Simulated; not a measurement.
Geometry (Å), basis def2-TZVP:
```xyz
6

Si     0.99560     0.02509    -1.72823
Si    -1.18954     0.13977    -1.19235
H      1.47851     1.02534    -0.69917
H     -1.31611    -1.27804    -0.67692
H      0.40295     0.03979     2.08700
H     -0.36912     0.01823     2.16784
```

Output of a run of the program:

```
Functional definition: B3LYP
integrals: 0.02 GiB planned
698 factors; their error is unknown
mean field: 0.25 GiB planned
mean field evaluation 1: about -15816.8326 eV, gradient 1.5e1 eV
mean field evaluation 2: about -15817.3610 eV, gradient 1.1e1 eV
mean field evaluation 4: about -15817.8140 eV, gradient 4.3e-1 eV
mean field evaluation 8: about -15817.8137 eV, gradient 2.5e-2 eV
mean field evaluation 16: about -15817.8621 eV, gradient 6.4e-5 eV
mean field -15817.86212557 eV, -581.2957113826 hartree, gradient 6.4e-5 eV, S^2 0.000000; 0 other end points of the search recorded, 0 dependent functions left out
the calculation of the forces begins
reference -15817.86236932 eV, -581.2957203402 hartree; 16, 16 occupied and 82, 82 virtual orbitals, 698 factors
relax step   1: F+E_penalty+E_count = -15818.07184512 eV  Δ(F+E_penalty+E_count) = +0.000e0 eV  max|allowed force component| = 1.045e0 eV/Å  Δτ_max = 0.0000 Å  (27 SCF iters, accepted)
these checks for a lower state are left out or cut short: starts, cluster_reference, orbital_swaps, neighbouring_geometries, increment
integrals: 0.02 GiB planned
698 factors; their error is unknown
mean field: 0.25 GiB planned
mean field -15817.91536497 eV, -581.2976678945 hartree, gradient 1.7e-5 eV, S^2 0.000000; 0 other end points of the search recorded, 0 dependent functions left out
the calculation of the forces begins
reference -15817.91560677 eV, -581.2976767804 hartree; 16, 16 occupied and 82, 82 virtual orbitals, 698 factors
relax step   2: F+E_penalty+E_count = -15818.12200835 eV  Δ(F+E_penalty+E_count) = -5.016e-2 eV  max|allowed force component| = 1.596e-1 eV/Å  Δτ_max = 0.1089 Å  (32 SCF iters, accepted)
these checks for a lower state are left out or cut short: starts, cluster_reference, orbital_swaps, neighbouring_geometries, increment
integrals: 0.02 GiB planned
698 factors; their error is unknown
mean field: 0.25 GiB planned
mean field -15817.92420720 eV, -581.2979928406 hartree, gradient 1.2e-5 eV, S^2 0.000000; 0 other end points of the search recorded, 0 dependent functions left out
the calculation of the forces begins
reference -15817.92444970 eV, -581.2980017523 hartree; 16, 16 occupied and 82, 82 virtual orbitals, 698 factors
relax step   3: F+E_penalty+E_count = -15818.13122278 eV  Δ(F+E_penalty+E_count) = -9.214e-3 eV  max|allowed force component| = 1.015e-1 eV/Å  Δτ_max = 0.0530 Å  (32 SCF iters, accepted)
these checks for a lower state are left out or cut short: starts, cluster_reference, orbital_swaps, neighbouring_geometries, increment
integrals: 0.02 GiB planned
698 factors; their error is unknown
mean field: 0.25 GiB planned
mean field evaluation 32: about -15817.9086 eV, gradient 2.3e-1 eV
mean field -15817.95738230 eV, -581.2992120029 hartree, gradient 1.1e-5 eV, S^2 0.000000; 0 other end points of the search recorded, 0 dependent functions left out
the calculation of the forces begins
reference -15817.95762761 eV, -581.2992210179 hartree; 16, 16 occupied and 82, 82 virtual orbitals, 698 factors
relax step   4: F+E_penalty+E_count = -15818.16764506 eV  Δ(F+E_penalty+E_count) = -3.642e-2 eV  max|allowed force component| = 2.811e-1 eV/Å  Δτ_max = 0.1942 Å  (30 SCF iters, accepted)
these checks for a lower state are left out or cut short: starts, cluster_reference, orbital_swaps, neighbouring_geometries, increment
integrals: 0.02 GiB planned
698 factors; their error is unknown
mean field: 0.25 GiB planned
mean field -15818.00762905 eV, -581.3010585371 hartree, gradient 2.1e-5 eV, S^2 0.000000; 0 other end points of the search recorded, 0 dependent functions left out
the calculation of the forces begins
reference -15818.00787165 eV, -581.3010674525 hartree; 16, 16 occupied and 82, 82 virtual orbitals, 698 factors
relax step   5: F+E_penalty+E_count = -15818.22119878 eV  Δ(F+E_penalty+E_count) = -5.355e-2 eV  max|allowed force component| = 2.932e-1 eV/Å  Δτ_max = 0.1976 Å  (29 SCF iters, accepted)
these checks for a lower state are left out or cut short: starts, cluster_reference, orbital_swaps, neighbouring_geometries, increment
integrals: 0.02 GiB planned
698 factors; their error is unknown
mean field: 0.25 GiB planned
[...]
these checks for a lower state are left out or cut short: starts, cluster_reference, orbital_swaps, neighbouring_geometries, increment
integrals: 0.02 GiB planned
698 factors; their error is unknown
mean field: 0.26 GiB planned
mean field evaluation 416: about -15818.8350 eV, gradient 2.6e-5 eV
mean field -15818.83498610 eV, -581.3314633477 hartree, gradient 2.6e-5 eV, S^2 0.000000; 0 other end points of the search recorded, 0 dependent functions left out
the calculation of the forces begins
reference -15818.83522950 eV, -581.3314722924 hartree; 16, 16 occupied and 82, 82 virtual orbitals, 698 factors
relax step  59: F+E_penalty+E_count = -15819.03576958 eV  Δ(F+E_penalty+E_count) = -5.450e-6 eV  max|allowed force component| = 5.856e-3 eV/Å  Δτ_max = 0.0113 Å  (28 SCF iters, accepted)
these checks for a lower state are left out or cut short: starts, cluster_reference, orbital_swaps, neighbouring_geometries, increment
integrals: 0.02 GiB planned
698 factors; their error is unknown
mean field: 0.26 GiB planned
mean field -15818.83499020 eV, -581.3314634985 hartree, gradient 1.8e-5 eV, S^2 0.000000; 0 other end points of the search recorded, 0 dependent functions left out
the calculation of the forces begins
reference -15818.83523362 eV, -581.3314724440 hartree; 16, 16 occupied and 82, 82 virtual orbitals, 698 factors
relax step  60: F+E_penalty+E_count = -15819.03577183 eV  Δ(F+E_penalty+E_count) = -2.244e-6 eV  max|allowed force component| = 5.574e-3 eV/Å  Δτ_max = 0.0046 Å  (24 SCF iters, accepted)
these checks for a lower state are left out or cut short: starts, cluster_reference, orbital_swaps, neighbouring_geometries, increment
integrals: 0.02 GiB planned
698 factors; their error is unknown
mean field: 0.25 GiB planned
mean field -15818.83503086 eV, -581.3314649924 hartree, gradient 8.8e-6 eV, S^2 0.000000; 0 other end points of the search recorded, 0 dependent functions left out
the calculation of the forces begins
reference -15818.83527434 eV, -581.3314739403 hartree; 16, 16 occupied and 82, 82 virtual orbitals, 698 factors
relax step  61: F+E_penalty+E_count = -15819.03577748 eV  Δ(F+E_penalty+E_count) = -5.655e-6 eV  max|allowed force component| = 5.688e-3 eV/Å  Δτ_max = 0.0107 Å  (29 SCF iters, accepted)
these checks for a lower state are left out or cut short: starts, cluster_reference, orbital_swaps, neighbouring_geometries, increment
integrals: 0.02 GiB planned
698 factors; their error is unknown
mean field: 0.26 GiB planned
mean field -15818.83507916 eV, -581.3314667678 hartree, gradient 7.9e-6 eV, S^2 0.000000; 0 other end points of the search recorded, 0 dependent functions left out
the calculation of the forces begins
reference -15818.83532269 eV, -581.3314757170 hartree; 16, 16 occupied and 82, 82 virtual orbitals, 698 factors
relax step  62: F+E_penalty+E_count = -15819.03578279 eV  Δ(F+E_penalty+E_count) = -5.306e-6 eV  max|allowed force component| = 7.816e-3 eV/Å  Δτ_max = 0.0096 Å  (29 SCF iters, accepted)
these checks for a lower state are left out or cut short: starts, cluster_reference, orbital_swaps, neighbouring_geometries, increment
integrals: 0.02 GiB planned
698 factors; their error is unknown
mean field: 0.25 GiB planned
mean field -15818.83511203 eV, -581.3314679755 hartree, gradient 8.8e-6 eV, S^2 0.000000; 0 other end points of the search recorded, 0 dependent functions left out
the calculation of the forces begins
reference -15818.83535555 eV, -581.3314769248 hartree; 16, 16 occupied and 82, 82 virtual orbitals, 698 factors
relax step  63: F+E_penalty+E_count = -15819.03578991 eV  Δ(F+E_penalty+E_count) = -7.125e-6 eV  max|allowed force component| = 1.166e-2 eV/Å  Δτ_max = 0.0122 Å  (29 SCF iters, accepted)
these checks for a lower state are left out or cut short: starts, cluster_reference, orbital_swaps, neighbouring_geometries, increment
integrals: 0.02 GiB planned
698 factors; their error is unknown
mean field: 0.25 GiB planned
mean field evaluation 448: about -15818.8351 eV, gradient 1.8e-4 eV
mean field -15818.83509933 eV, -581.3314675087 hartree, gradient 2.1e-5 eV, S^2 0.000000; 0 other end points of the search recorded, 0 dependent functions left out
the calculation of the forces begins
reference -15818.83534280 eV, -581.3314764563 hartree; 16, 16 occupied and 82, 82 virtual orbitals, 698 factors
relax step  64: F+E_penalty+E_count = -15819.03578959 eV  Δ(F+E_penalty+E_count) = +3.183e-7 eV  max|allowed force component| = 1.168e-2 eV/Å  Δτ_max = 0.0127 Å  (29 SCF iters, rejected (line search))
these checks for a lower state are left out or cut short: starts, cluster_reference, orbital_swaps, neighbouring_geometries, increment
integrals: 0.02 GiB planned
698 factors; their error is unknown
mean field: 0.26 GiB planned
mean field -15818.83510222 eV, -581.3314676152 hartree, gradient 7.4e-6 eV, S^2 0.000000; 0 other end points of the search recorded, 0 dependent functions left out
the calculation of the forces begins
reference -15818.83534570 eV, -581.3314765629 hartree; 16, 16 occupied and 82, 82 virtual orbitals, 698 factors
relax step  65: F+E_penalty+E_count = -15819.03579591 eV  Δ(F+E_penalty+E_count) = -5.998e-6 eV  max|allowed force component| = 8.095e-3 eV/Å  Δτ_max = 0.0061 Å  (30 SCF iters, accepted)
these checks for a lower state are left out or cut short: starts, cluster_reference, orbital_swaps, neighbouring_geometries, increment
integrals: 0.02 GiB planned
698 factors; their error is unknown
mean field: 0.25 GiB planned
mean field -15818.83506416 eV, -581.3314662163 hartree, gradient 2.1e-5 eV, S^2 0.000000; 0 other end points of the search recorded, 0 dependent functions left out
the calculation of the forces begins
reference -15818.83530754 eV, -581.3314751603 hartree; 16, 16 occupied and 82, 82 virtual orbitals, 698 factors
relax step  66: F+E_penalty+E_count = -15819.03580800 eV  Δ(F+E_penalty+E_count) = -1.209e-5 eV  max|allowed force component| = 8.704e-3 eV/Å  Δτ_max = 0.0175 Å  (29 SCF iters, accepted)
these checks for a lower state are left out or cut short: starts, cluster_reference, orbital_swaps, neighbouring_geometries, increment
integrals: 0.02 GiB planned
698 factors; their error is unknown
mean field: 0.26 GiB planned
mean field -15818.83499291 eV, -581.3314635980 hartree, gradient 2.1e-5 eV, S^2 0.000000; 0 other end points of the search recorded, 0 dependent functions left out
the calculation of the forces begins
reference -15818.83523617 eV, -581.3314725375 hartree; 16, 16 occupied and 82, 82 virtual orbitals, 698 factors
relax step  67: F+E_penalty+E_count = -15819.03581556 eV  Δ(F+E_penalty+E_count) = -7.556e-6 eV  max|allowed force component| = 5.069e-3 eV/Å  Δτ_max = 0.0129 Å  (29 SCF iters, accepted)
these checks for a lower state are left out or cut short: starts, cluster_reference, orbital_swaps, neighbouring_geometries, increment
integrals: 0.02 GiB planned
698 factors; their error is unknown
mean field: 0.26 GiB planned
mean field -15818.83493632 eV, -581.3314615185 hartree, gradient 7.3e-6 eV, S^2 0.000000; 0 other end points of the search recorded, 0 dependent functions left out
the calculation of the forces begins
reference -15818.83517949 eV, -581.3314704546 hartree; 16, 16 occupied and 82, 82 virtual orbitals, 698 factors
relax step  68: F+E_penalty+E_count = -15819.03582005 eV  Δ(F+E_penalty+E_count) = -4.489e-6 eV  max|allowed force component| = 3.525e-3 eV/Å  Δτ_max = 0.0102 Å  (30 SCF iters, accepted)
these checks for a lower state are left out or cut short: starts, cluster_reference, orbital_swaps, neighbouring_geometries, increment
integrals: 0.02 GiB planned
698 factors; their error is unknown
mean field: 0.26 GiB planned
mean field evaluation 480: about -15818.7856 eV, gradient 7.0e-4 eV
mean field -15818.83490658 eV, -581.3314604256 hartree, gradient 7.2e-6 eV, S^2 0.000000; 0 other end points of the search recorded, 0 dependent functions left out
the calculation of the forces begins
reference -15818.83514968 eV, -581.3314693593 hartree; 16, 16 occupied and 82, 82 virtual orbitals, 698 factors
relax step  69: F+E_penalty+E_count = -15819.03582256 eV  Δ(F+E_penalty+E_count) = -2.514e-6 eV  max|allowed force component| = 2.162e-3 eV/Å  Δτ_max = 0.0089 Å  (30 SCF iters, accepted)
these checks for a lower state are left out or cut short: starts, cluster_reference, orbital_swaps, neighbouring_geometries, increment
integrals: 0.02 GiB planned
698 factors; their error is unknown
mean field: 0.26 GiB planned
mean field -15818.83492540 eV, -581.3314611171 hartree, gradient 7.0e-6 eV, S^2 0.000000; 0 other end points of the search recorded, 0 dependent functions left out
the calculation of the forces begins
reference -15818.83516849 eV, -581.3314700505 hartree; 16, 16 occupied and 82, 82 virtual orbitals, 698 factors
relax step  70: F+E_penalty+E_count = -15819.03582428 eV  Δ(F+E_penalty+E_count) = -1.718e-6 eV  max|allowed force component| = 1.389e-3 eV/Å  Δτ_max = 0.0062 Å  (30 SCF iters, accepted)
integrals: 0.02 GiB planned
698 factors; their error is unknown
mean field: 0.26 GiB planned
mean field -15818.83492540 eV, -581.3314611171 hartree, gradient 7.1e-6 eV, S^2 0.000000; 1 other end points of the search recorded, 0 dependent functions left out
the calculation of the forces begins
reference -15818.83516849 eV, -581.3314700505 hartree; 16, 16 occupied and 82, 82 virtual orbitals, 698 factors
Total energy: -15819.03606737 eV, -581.3388529480 hartree
Atom 0 at     0.950160    -0.490303    -1.667841 Å, force    -0.001275     0.001168     0.000488 eV/Å
Atom 1 at    -0.983520     0.582690    -1.558766 Å, force     0.000216    -0.000647    -0.000500 eV/Å
Atom 2 at     0.490962     0.881015    -0.820052 Å, force     0.000741    -0.000802     0.000049 eV/Å
Atom 3 at    -0.471831    -0.850807    -0.856938 Å, force     0.000199     0.000258    -0.000209 eV/Å
Atom 4 at    -0.002387    -0.059617     2.059195 Å, force     0.000394    -0.000216     0.001389 eV/Å
Atom 5 at     0.018892    -0.092790     2.802580 Å, force    -0.000275     0.000239    -0.001218 eV/Å
Dipole moment:    -0.002799     0.003881    -0.103990 e Å
```

Question: Write an input that produces this run.

Answer: Several could match; the one computed here: 
Input:
```yaml
crystal:
  periodic: [false, false, false]
  atoms:
    - {symbol: Si, position_ang: [0.99559807, 0.02509142, -1.72822824]}
    - {symbol: Si, position_ang: [-1.18954313, 0.13977421, -1.19234597]}
    - {symbol: H, position_ang: [1.47850801, 1.02533957, -0.69916712]}
    - {symbol: H, position_ang: [-1.31611454, -1.27803706, -0.67692017]}
    - {symbol: H, position_ang: [0.40294706, 0.03979338, 2.08699957]}
    - {symbol: H, position_ang: [-0.36911910, 0.01822590, 2.16784070]}
basis:
  gaussian:
    orbitals: def2-TZVP
hamiltonian:
  xc: b3lyp
  dispersion: d3bj
relax: {f_tol: 0.002, max_steps: 150}
```
